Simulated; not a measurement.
Relaxation of Hf(C5H4NMe2)Cl3 (C7H10Cl3HfN) with RKS PBE-D4/def2-SVP.

```sh
$ dft run in.yaml --threads 2 --pin off --events-out ev --progress --plain --max-ram 32768MiB --backend cuda --devices 0, --max-vram 18GiB
```

```yaml
crystal:
  periodic: [false, false, false]
  atoms:
    - {symbol: Hf, position_ang: [-0.591180, -0.834360, -1.490280]}
    - {symbol: C, position_ang: [0.077690, -0.155820, 0.703510]}
    - {symbol: N, position_ang: [0.810690, 1.017970, 0.867190]}
    - {symbol: C, position_ang: [1.871150, 1.179200, -0.112430]}
    - {symbol: C, position_ang: [0.016160, 2.220370, 1.030870]}
    - {symbol: C, position_ang: [0.636720, -1.446160, 0.459600]}
    - {symbol: C, position_ang: [-0.430660, -2.383170, 0.377470]}
    - {symbol: C, position_ang: [-1.642350, -1.685450, 0.554120]}
    - {symbol: C, position_ang: [-1.343610, -0.306290, 0.727440]}
    - {symbol: H, position_ang: [2.407930, 2.102160, 0.098290]}
    - {symbol: H, position_ang: [1.467370, 1.226580, -1.144210]}
    - {symbol: H, position_ang: [2.577980, 0.354490, -0.045370]}
    - {symbol: H, position_ang: [0.686110, 3.052250, 1.239450]}
    - {symbol: H, position_ang: [-0.573030, 2.454200, 0.133230]}
    - {symbol: H, position_ang: [-0.649000, 2.098460, 1.883540]}
    - {symbol: H, position_ang: [1.683830, -1.704290, 0.520920]}
    - {symbol: H, position_ang: [-0.318540, -3.457060, 0.332990]}
    - {symbol: H, position_ang: [-2.620730, -2.132000, 0.657080]}
    - {symbol: H, position_ang: [-2.061980, 0.444200, 1.022990]}
    - {symbol: Cl, position_ang: [1.234070, -1.184250, -2.796230]}
    - {symbol: Cl, position_ang: [-1.169990, 1.203910, -2.310290]}
    - {symbol: Cl, position_ang: [-2.068640, -2.064940, -2.709890]}
basis:
  gaussian: {orbitals: def2-SVP}
hamiltonian: {xc: pbe, dispersion: d4}
scf: {lower_state_search: "off"}
output: {orbitals: {seedname: orbitals}}
relax: {f_tol: 0.03, max_steps: 70}
```

Hardware: 2 threads of AMD EPYC 7R13 on a shared host and a share (18 GiB) of an NVIDIA H100 80GB HBM3. Wall time 4.5 min, peak host memory 1.1 GiB.

Positions (Å) and forces (eV/Å) at steps 1, 2, 3, 4, 5, 6, 7, 9, 10, 11, 12, 13, 14 of 21:

```xyz
22
step=1 energy=-47749.6349 eV
Hf   -0.591   -0.834   -1.490   -0.593   -0.581   -0.892
C     0.078   -0.156    0.704    0.396    0.198    1.238
N     0.811    1.018    0.867   -0.360   -0.047   -0.258
C     1.871    1.179   -0.112   -0.075    0.014    0.068
C     0.016    2.220    1.031    0.208   -0.374    0.031
C     0.637   -1.446    0.460    0.023   -0.133    0.577
C    -0.431   -2.383    0.377   -0.044    0.099    0.834
C    -1.642   -1.685    0.554    0.147   -0.162    0.541
C    -1.344   -0.306    0.727    0.105   -0.049    0.723
H     2.408    2.102    0.098    0.366    0.518    0.068
H     1.467    1.227   -1.144    0.139    0.164   -0.216
H     2.578    0.354   -0.045    0.439   -0.425   -0.044
H     0.686    3.052    1.239    0.346    0.516    0.133
H    -0.573    2.454    0.133   -0.332    0.194   -0.392
H    -0.649    2.098    1.884   -0.446    0.012    0.482
H     1.684   -1.704    0.521    0.565   -0.061   -0.292
H    -0.319   -3.457    0.333    0.050   -0.572   -0.348
H    -2.621   -2.132    0.657   -0.560   -0.216   -0.233
H    -2.062    0.444    1.023   -0.376    0.500   -0.193
Cl    1.234   -1.184   -2.796    1.795   -0.405   -0.826
Cl   -1.170    1.204   -2.310   -0.529    1.956   -0.332
Cl   -2.069   -2.065   -2.710   -1.263   -1.148   -0.668
22
step=2 energy=-47750.3393 eV
Hf   -0.636   -0.869   -1.594   -0.123   -0.218    0.198
C     0.087   -0.161    0.766    0.392    0.456   -0.078
N     0.809    1.030    0.864   -0.263   -0.155   -0.115
C     1.891    1.187   -0.104   -0.049   -0.002    0.157
C     0.011    2.232    1.039    0.123   -0.124    0.018
C     0.644   -1.453    0.502    0.205   -0.064   -0.098
C    -0.426   -2.395    0.449    0.026   -0.236   -0.248
C    -1.642   -1.696    0.614   -0.240   -0.103   -0.101
C    -1.338   -0.313    0.783   -0.193    0.236   -0.033
H     2.437    2.116    0.113    0.166    0.181    0.078
H     1.507    1.252   -1.147    0.084    0.073   -0.077
H     2.601    0.349   -0.042    0.153   -0.136   -0.003
H     0.688    3.074    1.248    0.097    0.207    0.062
H    -0.588    2.472    0.136   -0.130    0.108   -0.100
H    -0.662    2.110    1.901   -0.151    0.023    0.169
H     1.709   -1.701    0.469    0.042    0.014   -0.111
H    -0.318   -3.475    0.293    0.005   -0.020   -0.044
H    -2.645   -2.137    0.619   -0.041   -0.016   -0.028
H    -2.076    0.473    0.979    0.018    0.046   -0.098
Cl    1.366   -1.235   -2.831   -0.061   -0.044    0.181
Cl   -1.217    1.336   -2.299    0.012   -0.120    0.181
Cl   -2.203   -2.197   -2.759   -0.072   -0.108    0.091
22
step=3 energy=-47750.4860 eV
Hf   -0.722   -0.971   -1.612    0.045    0.015    0.183
C     0.087   -0.141    0.701    0.332    0.292    0.012
N     0.802    1.050    0.838   -0.177   -0.175   -0.360
C     1.953    1.233   -0.052   -0.079    0.082    0.053
C     0.015    2.257    1.050    0.029   -0.038   -0.025
C     0.645   -1.438    0.434    0.050   -0.006    0.016
C    -0.424   -2.391    0.409    0.052   -0.040   -0.081
C    -1.644   -1.695    0.597   -0.099    0.045   -0.081
C    -1.343   -0.300    0.729   -0.082   -0.027    0.072
H     2.512    2.143    0.247   -0.011   -0.061    0.074
H     1.644    1.364   -1.121    0.059   -0.018    0.138
H     2.644    0.373    0.009    0.013   -0.029    0.005
H     0.697    3.092    1.300    0.012    0.010    0.021
H    -0.577    2.545    0.150   -0.007    0.028    0.032
H    -0.674    2.113    1.903   -0.036    0.004    0.029
H     1.713   -1.676    0.351   -0.066    0.013   -0.054
H    -0.313   -3.471    0.245    0.009    0.004    0.000
H    -2.647   -2.138    0.608    0.000    0.001    0.006
H    -2.081    0.493    0.891    0.039   -0.007   -0.042
Cl    1.324   -1.358   -2.761   -0.020    0.000   -0.008
Cl   -1.301    1.260   -2.213    0.000   -0.012   -0.025
Cl   -2.312   -2.345   -2.701   -0.064   -0.080    0.034
22
step=4 energy=-47750.5219 eV
Hf   -0.767   -1.002   -1.615    0.025    0.040   -0.011
C     0.085   -0.130    0.660    0.200    0.191    0.127
N     0.786    1.064    0.800   -0.023   -0.083   -0.348
C     1.997    1.251   -0.010   -0.131    0.089    0.104
C     0.007    2.273    1.035    0.033   -0.026   -0.019
C     0.647   -1.427    0.397    0.000   -0.010   -0.044
C    -0.417   -2.390    0.391    0.030    0.029    0.017
C    -1.642   -1.700    0.591    0.026    0.041    0.064
C    -1.345   -0.303    0.720   -0.016   -0.052   -0.037
H     2.563    2.130    0.371   -0.102   -0.148   -0.009
H     1.761    1.432   -1.092    0.050   -0.037    0.194
H     2.660    0.367    0.060   -0.042    0.022   -0.004
H     0.695    3.094    1.323   -0.027   -0.051   -0.006
H    -0.572    2.599    0.137    0.026   -0.017    0.047
H    -0.699    2.112    1.874    0.014    0.003   -0.029
H     1.712   -1.655    0.265   -0.074   -0.005    0.010
H    -0.298   -3.469    0.229    0.004    0.011   -0.007
H    -2.642   -2.150    0.623    0.020    0.010   -0.001
H    -2.084    0.491    0.870    0.012    0.000   -0.005
Cl    1.276   -1.389   -2.770   -0.008   -0.002   -0.049
Cl   -1.347    1.226   -2.230   -0.015    0.006   -0.020
Cl   -2.378   -2.421   -2.630   -0.002   -0.013    0.028
22
step=5 energy=-47750.5380 eV
Hf   -0.792   -1.004   -1.624   -0.043   -0.137   -0.109
C     0.095   -0.120    0.642    0.062    0.064   -0.032
N     0.771    1.076    0.772    0.065    0.002   -0.185
C     2.034    1.260    0.063   -0.026    0.083    0.076
C    -0.007    2.281    1.003   -0.014    0.048    0.018
C     0.660   -1.413    0.364    0.071    0.061   -0.112
C    -0.397   -2.380    0.375   -0.068   -0.036    0.097
C    -1.621   -1.701    0.610    0.010   -0.044   -0.095
C    -1.335   -0.301    0.702   -0.012   -0.016    0.110
H     2.594    2.104    0.522   -0.056   -0.102   -0.031
H     1.886    1.494   -1.021    0.013   -0.044    0.096
H     2.667    0.355    0.141   -0.036    0.023    0.001
H     0.677    3.097    1.313   -0.020   -0.024   -0.006
H    -0.570    2.619    0.101    0.031   -0.023    0.013
H    -0.731    2.116    1.827    0.018   -0.003   -0.021
H     1.719   -1.642    0.209   -0.017    0.016    0.013
H    -0.271   -3.456    0.195   -0.009   -0.019    0.048
H    -2.615   -2.157    0.676    0.006    0.002   -0.059
H    -2.079    0.492    0.827   -0.002    0.011    0.082
Cl    1.175   -1.482   -2.880   -0.012    0.074    0.058
Cl   -1.432    1.208   -2.245    0.028    0.024   -0.019
Cl   -2.428   -2.447   -2.571    0.012    0.040    0.058
22
step=6 energy=-47750.5531 eV
Hf   -0.825   -1.012   -1.633    0.013   -0.054   -0.041
C     0.095   -0.114    0.615   -0.068   -0.024    0.048
N     0.760    1.083    0.740    0.135    0.055   -0.109
C     2.058    1.259    0.103   -0.013    0.066    0.007
C    -0.016    2.288    0.968   -0.024    0.055    0.019
C     0.664   -1.403    0.324    0.017    0.001   -0.005
C    -0.384   -2.380    0.371   -0.060   -0.021   -0.029
C    -1.612   -1.709    0.606    0.065   -0.061    0.058
C    -1.332   -0.308    0.710   -0.008    0.050   -0.022
H     2.609    2.083    0.605   -0.066   -0.079   -0.048
H     1.969    1.510   -0.986    0.022   -0.049    0.130
H     2.669    0.341    0.199   -0.028    0.027   -0.010
H     0.665    3.097    1.301   -0.017   -0.015   -0.006
H    -0.559    2.637    0.058    0.020   -0.020    0.007
H    -0.757    2.118    1.775    0.020    0.010   -0.019
H     1.722   -1.627    0.155   -0.010    0.017    0.005
H    -0.250   -3.458    0.210   -0.017    0.002   -0.007
H    -2.604   -2.171    0.670    0.015    0.002    0.001
H    -2.078    0.478    0.877    0.016   -0.017    0.000
Cl    1.150   -1.452   -2.892   -0.046    0.037    0.017
Cl   -1.455    1.203   -2.261    0.007   -0.012    0.004
Cl   -2.491   -2.462   -2.517    0.027    0.030    0.000
22
step=7 energy=-47750.5577 eV
Hf   -0.845   -1.015   -1.632    0.034    0.009   -0.008
C     0.094   -0.113    0.609   -0.020    0.026    0.038
N     0.756    1.088    0.727    0.032   -0.020   -0.046
C     2.070    1.252    0.129   -0.005    0.025   -0.027
C    -0.019    2.297    0.942   -0.010    0.010    0.002
C     0.666   -1.399    0.310    0.008    0.000   -0.014
C    -0.377   -2.383    0.365   -0.029   -0.003    0.001
C    -1.603   -1.718    0.621    0.030   -0.030   -0.013
C    -1.332   -0.315    0.717   -0.002    0.034    0.002
H     2.611    2.074    0.642   -0.035   -0.030   -0.025
H     2.017    1.495   -0.962    0.020   -0.031    0.083
H     2.672    0.332    0.248   -0.012    0.016   -0.002
H     0.659    3.104    1.281   -0.003   -0.006   -0.004
H    -0.549    2.641    0.024    0.011   -0.011    0.006
H    -0.771    2.132    1.740    0.009    0.007   -0.012
H     1.723   -1.616    0.128   -0.005    0.011    0.002
H    -0.241   -3.459    0.197   -0.009    0.003    0.007
H    -2.592   -2.186    0.692    0.001    0.001    0.008
H    -2.079    0.466    0.897    0.012   -0.016   -0.006
Cl    1.127   -1.419   -2.905   -0.026    0.010   -0.003
Cl   -1.470    1.201   -2.257   -0.015   -0.009    0.013
Cl   -2.516   -2.459   -2.512    0.016    0.006   -0.001
22
step=9 energy=-47750.5647 eV
Hf   -0.884   -0.994   -1.627   -0.008    0.021    0.022
C     0.093   -0.112    0.605   -0.014   -0.005   -0.037
N     0.749    1.092    0.703    0.001   -0.016    0.038
C     2.106    1.223    0.205    0.026   -0.074   -0.079
C    -0.022    2.312    0.867    0.011   -0.030   -0.011
C     0.671   -1.388    0.272   -0.024   -0.028    0.010
C    -0.360   -2.386    0.345    0.043    0.034    0.011
C    -1.584   -1.736    0.638   -0.014    0.039   -0.022
C    -1.327   -0.329    0.741    0.017   -0.019   -0.003
H     2.600    2.074    0.711    0.016    0.031   -0.005
H     2.149    1.396   -0.899    0.001   -0.014    0.068
H     2.697    0.312    0.430   -0.051    0.062    0.008
H     0.650    3.121    1.213    0.009    0.009    0.001
H    -0.514    2.637   -0.079   -0.005    0.007    0.015
H    -0.804    2.173    1.640    0.002    0.000   -0.009
H     1.727   -1.588    0.061   -0.010    0.000   -0.002
H    -0.220   -3.460    0.168    0.002    0.005   -0.004
H    -2.566   -2.215    0.731   -0.004    0.007   -0.002
H    -2.080    0.439    0.948   -0.001    0.001   -0.003
Cl    1.061   -1.317   -2.959    0.012    0.009   -0.010
Cl   -1.606    1.204   -2.215   -0.011   -0.013    0.017
Cl   -2.537   -2.460   -2.499    0.003   -0.025   -0.003
22
step=10 energy=-47750.5654 eV
Hf   -0.918   -0.973   -1.624   -0.006    0.079    0.009
C     0.091   -0.110    0.600   -0.005   -0.033   -0.067
N     0.751    1.091    0.688    0.025   -0.026    0.027
C     2.137    1.186    0.266    0.198   -0.177   -0.138
C    -0.012    2.324    0.804    0.009   -0.051   -0.016
C     0.670   -1.382    0.244   -0.056   -0.027    0.014
C    -0.356   -2.386    0.328    0.068    0.060   -0.017
C    -1.576   -1.743    0.647   -0.033    0.090   -0.011
C    -1.326   -0.334    0.758    0.027   -0.073   -0.005
H     2.582    2.093    0.726    0.026   -0.074   -0.103
H     2.258    1.249   -0.854   -0.041   -0.007    0.342
H     2.726    0.302    0.622   -0.246    0.315   -0.094
H     0.658    3.132    1.153    0.010    0.010    0.002
H    -0.474    2.631   -0.164    0.001    0.006    0.052
H    -0.820    2.211    1.556    0.025   -0.005   -0.032
H     1.723   -1.570    0.012   -0.017   -0.008   -0.001
H    -0.218   -3.458    0.140    0.009    0.003   -0.003
H    -2.555   -2.226    0.752   -0.002    0.007   -0.006
H    -2.080    0.427    0.987    0.012   -0.001   -0.006
Cl    1.017   -1.152   -3.007   -0.040    0.019    0.056
Cl   -1.775    1.202   -2.139    0.015   -0.105    0.003
Cl   -2.503   -2.514   -2.495    0.020   -0.004   -0.004
22
step=11 energy=-47750.5736 eV
Hf   -0.911   -0.974   -1.621   -0.013    0.046   -0.024
C     0.092   -0.111    0.604    0.001   -0.019   -0.033
N     0.755    1.089    0.697   -0.034   -0.034    0.029
C     2.127    1.189    0.239    0.158   -0.090   -0.104
C    -0.006    2.319    0.830   -0.016   -0.019   -0.006
C     0.666   -1.386    0.256   -0.035   -0.026    0.029
C    -0.365   -2.384    0.334    0.043    0.041    0.006
C    -1.585   -1.734    0.645   -0.020    0.041   -0.016
C    -1.326   -0.327    0.756    0.014   -0.026   -0.020
H     2.589    2.092    0.689    0.011   -0.037   -0.058
H     2.217    1.259   -0.877   -0.012   -0.010    0.181
H     2.721    0.308    0.573   -0.118    0.154   -0.037
H     0.668    3.126    1.175    0.002    0.006   -0.003
H    -0.482    2.634   -0.128   -0.005    0.007    0.024
H    -0.803    2.199    1.591    0.014    0.001   -0.019
H     1.719   -1.581    0.029   -0.015   -0.003    0.001
H    -0.230   -3.457    0.147    0.004    0.003   -0.001
H    -2.567   -2.211    0.742   -0.001    0.004   -0.002
H    -2.077    0.439    0.975    0.003    0.005    0.002
Cl    1.050   -1.143   -2.963   -0.017    0.019    0.008
Cl   -1.782    1.180   -2.178    0.017   -0.045    0.040
Cl   -2.472   -2.526   -2.516    0.020   -0.019    0.005
22
step=12 energy=-47750.5796 eV
Hf   -0.900   -0.972   -1.619    0.044   -0.028    0.038
C     0.089   -0.114    0.608    0.013    0.017    0.019
N     0.761    1.083    0.702   -0.036   -0.021   -0.004
C     2.119    1.180    0.202    0.021    0.066   -0.026
C     0.005    2.312    0.849   -0.030    0.039    0.012
C     0.654   -1.397    0.279   -0.009   -0.002   -0.036
C    -0.389   -2.380    0.343   -0.013   -0.015    0.015
C    -1.607   -1.716    0.637    0.017   -0.010   -0.009
C    -1.332   -0.314    0.747    0.002   -0.005    0.021
H     2.599    2.090    0.612   -0.031   -0.008    0.001
H     2.173    1.226   -0.911    0.002   -0.013   -0.026
H     2.717    0.314    0.535    0.068   -0.091    0.034
H     0.686    3.118    1.183   -0.006   -0.005   -0.006
H    -0.492    2.632   -0.096    0.006   -0.004    0.008
H    -0.777    2.191    1.626    0.004    0.005   -0.003
H     1.707   -1.606    0.065   -0.007    0.005    0.002
H    -0.261   -3.454    0.158   -0.007    0.005    0.010
H    -2.596   -2.182    0.723    0.005    0.001   -0.005
H    -2.076    0.463    0.952    0.005    0.000    0.004
Cl    1.090   -1.041   -2.928   -0.012    0.016    0.006
Cl   -1.809    1.172   -2.125   -0.050    0.008   -0.054
Cl   -2.362   -2.606   -2.542    0.014    0.038   -0.004
22
step=13 energy=-47750.5850 eV
Hf   -0.894   -0.946   -1.606   -0.061   -0.070   -0.078
C     0.086   -0.117    0.605    0.005   -0.016    0.092
N     0.759    1.078    0.683    0.027    0.059   -0.007
C     2.126    1.161    0.198   -0.001    0.010    0.008
C     0.008    2.311    0.836   -0.013   -0.001    0.007
C     0.647   -1.403    0.278    0.015    0.007    0.018
C    -0.397   -2.384    0.349   -0.016    0.009    0.005
C    -1.612   -1.716    0.641    0.020   -0.013    0.014
C    -1.335   -0.315    0.754    0.013    0.013    0.019
H     2.591    2.092    0.575   -0.011    0.003    0.005
H     2.197    1.156   -0.914   -0.004   -0.011   -0.021
H     2.724    0.312    0.581    0.030   -0.034    0.020
H     0.696    3.117    1.155   -0.001   -0.005   -0.005
H    -0.502    2.629   -0.103    0.000   -0.008    0.001
H    -0.762    2.196    1.625    0.006    0.005   -0.007
H     1.700   -1.615    0.068    0.001    0.007   -0.012
H    -0.274   -3.458    0.166   -0.006   -0.001   -0.006
H    -2.602   -2.180    0.727   -0.005   -0.001   -0.001
H    -2.075    0.462    0.971    0.001    0.007   -0.016
Cl    1.100   -0.926   -2.908    0.023    0.007   -0.011
Cl   -1.879    1.161   -2.127   -0.037    0.016   -0.009
Cl   -2.304   -2.611   -2.553    0.012    0.017   -0.016
22
step=14 energy=-47750.5853 eV
Hf   -0.908   -0.932   -1.594   -0.094   -0.038   -0.272
C     0.086   -0.120    0.613    0.018    0.023    0.051
N     0.767    1.072    0.673    0.053    0.038   -0.057
C     2.143    1.130    0.202    0.106    0.014    0.007
C     0.024    2.312    0.816   -0.012   -0.002    0.015
C     0.638   -1.409    0.282    0.031    0.014    0.032
C    -0.412   -2.382    0.357   -0.026   -0.015   -0.039
C    -1.621   -1.706    0.656   -0.013   -0.035   -0.057
C    -1.335   -0.306    0.766    0.008    0.037    0.032
H     2.591    2.097    0.515   -0.053   -0.148   -0.043
H     2.231    1.036   -0.911   -0.029    0.012    0.172
H     2.742    0.312    0.663   -0.050    0.111   -0.061
H     0.720    3.120    1.115   -0.011   -0.016   -0.011
H    -0.498    2.619   -0.121    0.003   -0.012    0.001
H    -0.738    2.213    1.616    0.015    0.008   -0.011
H     1.688   -1.626    0.062    0.005    0.006   -0.006
H    -0.298   -3.456    0.167   -0.003   -0.007    0.010
H    -2.614   -2.163    0.738   -0.010   -0.006    0.011
H    -2.069    0.476    0.981    0.004    0.001   -0.001
Cl    1.114   -0.738   -2.866   -0.139   -0.009    0.062
Cl   -2.060    1.108   -2.091    0.077   -0.106    0.038
Cl   -2.193   -2.657   -2.639    0.123    0.130    0.125
```

In the def2 sets Hf takes a core potential; there is no spin–orbit coupling.
